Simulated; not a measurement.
A short molecular-dynamics run on C3H9In, SMILES `C[CH](C)[InH2]`.

```yaml
crystal:
  periodic: [false, false, false]
  atoms:
    - {symbol: C, position_ang: [0.294099, 0.706879, -1.273658]}
    - {symbol: C, position_ang: [-0.296367, -0.269066, -0.264609]}
    - {symbol: C, position_ang: [-1.214813, 0.448348, 0.716981]}
    - {symbol: In, position_ang: [1.284006, -1.318647, 0.811273]}
    - {symbol: H, position_ang: [-0.499941, 1.251815, -1.801605]}
    - {symbol: H, position_ang: [0.925542, 1.458092, -0.788224]}
    - {symbol: H, position_ang: [0.901800, 0.209145, -2.035109]}
    - {symbol: H, position_ang: [-0.875474, -1.027290, -0.800332]}
    - {symbol: H, position_ang: [-0.671324, 1.187426, 1.314799]}
    - {symbol: H, position_ang: [-1.709152, -0.238142, 1.410816]}
    - {symbol: H, position_ang: [-2.006571, 0.992353, 0.184733]}
    - {symbol: H, position_ang: [1.427451, -3.044481, 0.846054]}
    - {symbol: H, position_ang: [2.440734, -0.356431, 1.678893]}
basis:
  gaussian: {orbitals: def2-SVP}
hamiltonian: {xc: {name: revPBE}}
md: {timestep: 0.5 fs, n_steps: 30, ensemble: nvt_langevin, temperature: 300, initial_velocities: maxwell_boltzmann, friction: 0.01, seed: 554}
```

```sh
$ dft run in.yaml --threads 2 --pin off --events-out ev --progress --plain --max-ram 32768MiB --backend cpu
```

```tsv
step	time (fs)	potential energy (eV)	kinetic (eV)	T (K)	conserved (eV)
0	0.0	-8428.5334	0.4653	277	–
1	0.5	-8428.5170	0.4245	253	–
2	1.0	-8428.4932	0.3854	229	–
3	1.5	-8428.4675	0.3432	204	–
4	2.0	-8428.4442	0.3314	197	–
5	2.5	-8428.4242	0.3235	192	–
6	3.0	-8428.4077	0.3133	186	–
7	3.5	-8428.3956	0.3098	184	–
8	4.0	-8428.3848	0.3049	181	–
9	4.5	-8428.3708	0.3015	179	–
10	5.0	-8428.3544	0.2753	164	–
11	5.5	-8428.3393	0.2737	163	–
12	6.0	-8428.3264	0.2489	148	–
13	6.5	-8428.3203	0.2233	133	–
14	7.0	-8428.3233	0.2427	144	–
15	7.5	-8428.3315	0.2512	150	–
16	8.0	-8428.3433	0.2742	163	–
17	8.5	-8428.3583	0.3024	180	–
18	9.0	-8428.3767	0.3290	196	–
19	9.5	-8428.3970	0.3437	205	–
20	10.0	-8428.4143	0.3416	203	–
21	10.5	-8428.4269	0.3633	216	–
22	11.0	-8428.4305	0.3696	220	–
23	11.5	-8428.4228	0.3720	221	–
24	12.0	-8428.4070	0.3688	219	–
25	12.5	-8428.3895	0.3588	214	–
26	13.0	-8428.3779	0.3348	199	–
27	13.5	-8428.3741	0.3346	199	–
28	14.0	-8428.3797	0.3215	191	–
29	14.5	-8428.3919	0.3165	188	–
30	15.0	-8428.4020	0.3476	207	–
```

Velocities are drawn at the set temperature; a run this short doesn't reach equilibrium.

Frames (Å, forces in eV/Å):

```xyz
13
time=0.0 fs
C     0.294    0.707   -1.274    0.006   -0.130    0.048
C    -0.296   -0.269   -0.265   -0.020    0.185    0.005
C    -1.215    0.448    0.717    0.068   -0.123   -0.026
In    1.284   -1.319    0.811    0.172   -0.159    0.108
H    -0.500    1.252   -1.802   -0.379    0.292   -0.297
H     0.926    1.458   -0.788    0.329    0.413    0.207
H     0.902    0.209   -2.035    0.322   -0.230   -0.420
H    -0.875   -1.027   -0.800   -0.285   -0.429   -0.271
H    -0.671    1.187    1.315    0.237    0.398    0.327
H    -1.709   -0.238    1.411   -0.283   -0.333    0.377
H    -2.007    0.992    0.185   -0.425    0.284   -0.238
H     1.427   -3.044    0.846    0.037   -0.332    0.014
H     2.441   -0.356    1.679    0.221    0.164    0.166
13
time=1.0 fs
C     0.290    0.717   -1.277   -0.266   -0.071    0.336
C    -0.303   -0.270   -0.262    0.728    0.837    0.005
C    -1.216    0.442    0.714    0.029    0.440    0.087
In    1.285   -1.320    0.812    0.023    0.038    0.017
H    -0.508    1.264   -1.807   -0.310    0.240   -0.141
H     0.914    1.465   -0.770    0.329    0.344    0.032
H     0.875    0.221   -2.051    0.509   -0.274   -0.440
H    -0.850   -1.009   -0.807   -0.814   -1.078   -0.639
H    -0.662    1.207    1.296   -0.011    0.001    0.188
H    -1.707   -0.249    1.407   -0.284   -0.211    0.401
H    -2.004    1.002    0.174   -0.302    0.078   -0.088
H     1.420   -3.023    0.852    0.050   -0.613    0.007
H     2.438   -0.381    1.683    0.319    0.270    0.235
13
time=2.0 fs
C     0.286    0.726   -1.280   -0.415    0.132    0.546
C    -0.308   -0.269   -0.259    1.137    1.045   -0.223
C    -1.218    0.437    0.711   -0.088    0.932    0.289
In    1.286   -1.320    0.812   -0.084    0.177   -0.045
H    -0.516    1.279   -1.815   -0.166    0.134    0.056
H     0.905    1.475   -0.749    0.220    0.144   -0.232
H     0.851    0.230   -2.068    0.614   -0.254   -0.367
H    -0.833   -1.002   -0.820   -1.019   -1.308   -0.733
H    -0.653    1.225    1.283   -0.267   -0.391    0.033
H    -1.708   -0.260    1.408   -0.219   -0.011    0.304
H    -2.003    1.012    0.161   -0.153   -0.140    0.092
H     1.413   -3.011    0.858    0.054   -0.801   -0.001
H     2.438   -0.403    1.690    0.386    0.342    0.281
13
time=3.0 fs
C     0.282    0.735   -1.282   -0.529    0.339    0.624
C    -0.312   -0.268   -0.255    1.168    0.789   -0.777
C    -1.221    0.432    0.708   -0.334    1.251    0.471
In    1.287   -1.321    0.813   -0.145    0.205   -0.074
H    -0.527    1.296   -1.823    0.042   -0.023    0.289
H     0.899    1.486   -0.730    0.097   -0.060   -0.494
H     0.830    0.239   -2.087    0.641   -0.184   -0.213
H    -0.824   -1.005   -0.842   -0.881   -1.063   -0.468
H    -0.646    1.238    1.271   -0.453   -0.666   -0.057
H    -1.715   -0.269    1.412   -0.095    0.238    0.117
H    -2.003    1.022    0.145    0.019   -0.359    0.293
H     1.406   -3.009    0.866    0.048   -0.849   -0.011
H     2.439   -0.421    1.700    0.421    0.381    0.302
13
time=4.0 fs
C     0.278    0.745   -1.285   -0.557    0.392    0.536
C    -0.315   -0.267   -0.252    0.923    0.192   -1.582
C    -1.224    0.429    0.705   -0.650    1.343    0.473
In    1.289   -1.322    0.813   -0.134    0.141   -0.049
H    -0.539    1.313   -1.832    0.257   -0.172    0.502
H     0.896    1.495   -0.714   -0.012   -0.212   -0.716
H     0.816    0.245   -2.108    0.552   -0.029    0.071
H    -0.822   -1.019   -0.871   -0.496   -0.447    0.095
H    -0.642    1.240    1.258   -0.502   -0.705   -0.015
H    -1.723   -0.275    1.416    0.011    0.418   -0.036
H    -2.005    1.029    0.131    0.180   -0.536    0.473
H     1.402   -3.017    0.873    0.036   -0.752   -0.026
H     2.444   -0.436    1.717    0.392    0.366    0.275
13
time=5.0 fs
C     0.273    0.755   -1.287   -0.419    0.181    0.285
C    -0.317   -0.266   -0.250    0.609   -0.423   -2.338
C    -1.227    0.428    0.705   -0.954    1.176    0.334
In    1.290   -1.322    0.814   -0.081    0.028    0.006
H    -0.550    1.325   -1.835    0.382   -0.245    0.611
H     0.895    1.501   -0.706   -0.075   -0.272   -0.839
H     0.809    0.247   -2.129    0.335    0.219    0.478
H    -0.826   -1.038   -0.902   -0.082    0.232    0.710
H    -0.645    1.234    1.245   -0.407   -0.545    0.135
H    -1.730   -0.280    1.420    0.083    0.549   -0.155
H    -2.006    1.033    0.119    0.266   -0.644    0.598
H     1.399   -3.032    0.884    0.019   -0.573   -0.041
H     2.453   -0.447    1.734    0.324    0.318    0.215
13
time=6.0 fs
C     0.268    0.763   -1.289   -0.289   -0.126    0.010
C    -0.319   -0.266   -0.250    0.389   -0.845   -2.830
C    -1.231    0.426    0.704   -1.130    0.844    0.140
In    1.291   -1.323    0.814   -0.001   -0.102    0.093
H    -0.559    1.334   -1.832    0.405   -0.259    0.614
H     0.894    1.504   -0.710   -0.046   -0.217   -0.801
H     0.807    0.251   -2.146    0.127    0.410    0.791
H    -0.831   -1.055   -0.929    0.213    0.713    1.157
H    -0.652    1.222    1.233   -0.215   -0.260    0.353
H    -1.734   -0.282    1.421    0.105    0.583   -0.196
H    -2.005    1.030    0.114    0.220   -0.636    0.603
H     1.395   -3.052    0.897    0.005   -0.346   -0.057
H     2.465   -0.455    1.754    0.218    0.240    0.123
13
time=7.0 fs
C     0.263    0.771   -1.291   -0.238   -0.489   -0.186
C    -0.320   -0.265   -0.252    0.268   -0.993   -3.004
C    -1.235    0.426    0.704   -1.145    0.391   -0.087
In    1.293   -1.324    0.814    0.102   -0.234    0.204
H    -0.564    1.341   -1.824    0.330   -0.219    0.534
H     0.892    1.504   -0.724    0.084   -0.043   -0.617
H     0.804    0.256   -2.154    0.003    0.495    0.909
H    -0.835   -1.063   -0.946    0.357    0.930    1.366
H    -0.660    1.208    1.223    0.038    0.116    0.606
H    -1.737   -0.279    1.421    0.070    0.524   -0.165
H    -2.001    1.023    0.112    0.054   -0.520    0.507
H     1.391   -3.076    0.911   -0.007   -0.100   -0.075
H     2.477   -0.460    1.778    0.085    0.142    0.007
13
time=8.0 fs
C     0.257    0.778   -1.293   -0.191   -0.850   -0.251
C    -0.321   -0.266   -0.256    0.236   -0.940   -2.904
C    -1.240    0.425    0.703   -1.003   -0.112   -0.272
In    1.294   -1.325    0.814    0.214   -0.350    0.330
H    -0.567    1.348   -1.809    0.161   -0.121    0.370
H     0.892    1.502   -0.745    0.245    0.166   -0.367
H     0.802    0.264   -2.155   -0.066    0.491    0.875
H    -0.838   -1.063   -0.949    0.383    0.938    1.358
H    -0.669    1.190    1.217    0.324    0.534    0.856
H    -1.738   -0.271    1.422   -0.010    0.384   -0.099
H    -1.994    1.014    0.116   -0.214   -0.318    0.319
H     1.387   -3.102    0.924   -0.015    0.143   -0.093
H     2.492   -0.462    1.803   -0.064    0.033   -0.123
13
time=9.0 fs
C     0.251    0.783   -1.295   -0.097   -1.093   -0.119
C    -0.323   -0.266   -0.263    0.301   -0.677   -2.524
C    -1.246    0.425    0.703   -0.614   -0.466   -0.352
In    1.295   -1.326    0.814    0.318   -0.444    0.462
H    -0.568    1.352   -1.790   -0.100    0.042    0.148
H     0.895    1.501   -0.768    0.362    0.329   -0.124
H     0.798    0.278   -2.150   -0.056    0.373    0.677
H    -0.837   -1.055   -0.943    0.278    0.731    1.147
H    -0.674    1.176    1.217    0.488    0.789    0.974
H    -1.739   -0.260    1.424   -0.114    0.179    0.004
H    -1.989    1.004    0.122   -0.534   -0.053    0.077
H     1.381   -3.127    0.943   -0.019    0.364   -0.113
H     2.508   -0.462    1.827   -0.214   -0.073   -0.257
13
time=10.0 fs
C     0.245    0.787   -1.296    0.148   -1.137    0.245
C    -0.325   -0.267   -0.272    0.475   -0.224   -1.857
C    -1.253    0.424    0.702    0.026   -0.475   -0.210
In    1.296   -1.327    0.813    0.380   -0.510    0.561
H    -0.569    1.354   -1.767   -0.435    0.278   -0.123
H     0.903    1.505   -0.790    0.321    0.332    0.025
H     0.794    0.297   -2.141    0.021    0.163    0.341
H    -0.833   -1.043   -0.926    0.045    0.322    0.726
H    -0.675    1.170    1.227    0.407    0.723    0.835
H    -1.741   -0.246    1.428   -0.222   -0.064    0.113
H    -1.987    0.995    0.130   -0.819    0.211   -0.164
H     1.375   -3.148    0.960   -0.022    0.529   -0.132
H     2.524   -0.463    1.847   -0.327   -0.149   -0.361
13
time=11.0 fs
C     0.240    0.791   -1.297    0.379   -0.956    0.658
C    -0.326   -0.267   -0.282    0.744    0.389   -1.002
C    -1.258    0.422    0.700    0.753   -0.106    0.103
In    1.298   -1.327    0.812    0.406   -0.546    0.623
H    -0.575    1.358   -1.743   -0.656    0.449   -0.341
H     0.917    1.514   -0.813    0.152    0.212    0.120
H     0.793    0.317   -2.129    0.116   -0.082   -0.079
H    -0.831   -1.027   -0.904   -0.284   -0.255    0.147
H    -0.669    1.171    1.244    0.065    0.343    0.459
H    -1.744   -0.233    1.433   -0.290   -0.284    0.208
H    -1.993    0.987    0.138   -0.957    0.395   -0.316
H     1.371   -3.162    0.978   -0.025    0.632   -0.151
H     2.536   -0.466    1.860   -0.401   -0.190   -0.430
13
time=12.0 fs
C     0.234    0.795   -1.296    0.436   -0.625    0.885
C    -0.326   -0.267   -0.292    1.065    1.125   -0.026
C    -1.263    0.420    0.700    1.251    0.268    0.423
In    1.299   -1.328    0.812    0.392   -0.551    0.661
H    -0.587    1.366   -1.722   -0.627    0.457   -0.424
H     0.933    1.522   -0.836   -0.058    0.072    0.208
H     0.794    0.335   -2.116    0.180   -0.294   -0.473
H    -0.833   -1.013   -0.877   -0.690   -0.954   -0.530
H    -0.662    1.175    1.263   -0.289   -0.035    0.074
H    -1.752   -0.222    1.439   -0.267   -0.404    0.205
H    -2.005    0.980    0.146   -0.928    0.471   -0.363
H     1.366   -3.168    1.000   -0.029    0.671   -0.171
H     2.543   -0.473    1.869   -0.435   -0.200   -0.469
13
time=13.0 fs
C     0.228    0.799   -1.295    0.411   -0.229    0.875
C    -0.325   -0.266   -0.303    1.252    1.619    0.748
C    -1.266    0.418    0.699    1.217    0.553    0.641
In    1.301   -1.328    0.811    0.343   -0.534    0.670
H    -0.605    1.378   -1.705   -0.391    0.337   -0.404
H     0.949    1.530   -0.855   -0.299   -0.085    0.266
H     0.797    0.351   -2.106    0.163   -0.411   -0.726
H    -0.837   -1.007   -0.855   -0.963   -1.412   -0.997
H    -0.660    1.179    1.281   -0.529   -0.289   -0.229
H    -1.763   -0.218    1.447   -0.125   -0.382    0.052
H    -2.029    0.976    0.152   -0.618    0.351   -0.231
H     1.360   -3.166    1.023   -0.035    0.662   -0.191
H     2.546   -0.483    1.872   -0.426   -0.179   -0.473
13
time=14.0 fs
C     0.224    0.804   -1.292    0.330    0.040    0.585
C    -0.325   -0.264   -0.313    1.076    1.534    1.074
C    -1.268    0.417    0.697    0.805    0.710    0.717
In    1.302   -1.329    0.810    0.272   -0.491    0.651
H    -0.624    1.390   -1.690   -0.073    0.161   -0.347
H     0.961    1.538   -0.871   -0.463   -0.184    0.355
H     0.801    0.363   -2.103    0.036   -0.411   -0.776
H    -0.850   -1.018   -0.840   -0.841   -1.271   -1.024
H    -0.669    1.180    1.297   -0.591   -0.378   -0.392
H    -1.772   -0.220    1.454    0.049   -0.285   -0.162
H    -2.059    0.977    0.157   -0.167    0.105   -0.020
H     1.354   -3.158    1.042   -0.041    0.608   -0.206
H     2.546   -0.496    1.872   -0.392   -0.138   -0.454
13
time=15.0 fs
C     0.219    0.809   -1.289    0.285    0.211    0.149
C    -0.323   -0.261   -0.321    0.496    0.846    0.974
C    -1.270    0.416    0.696    0.223    0.625    0.694
In    1.304   -1.329    0.810    0.187   -0.418    0.603
H    -0.643    1.404   -1.675    0.250   -0.026   -0.285
H     0.969    1.545   -0.883   -0.572   -0.253    0.425
H     0.806    0.372   -2.106   -0.170   -0.316   -0.657
H    -0.873   -1.042   -0.834   -0.313   -0.547   -0.665
H    -0.687    1.175    1.306   -0.478   -0.267   -0.385
H    -1.782   -0.227    1.458    0.223   -0.153   -0.392
H    -2.087    0.977    0.161    0.248   -0.126    0.163
H     1.349   -3.143    1.056   -0.047    0.506   -0.211
H     2.543   -0.508    1.868   -0.332   -0.082   -0.413
```

Hardware: 2 threads of a server CPU on a shared host. Wall time 89 s, peak host memory 0.55 GiB.
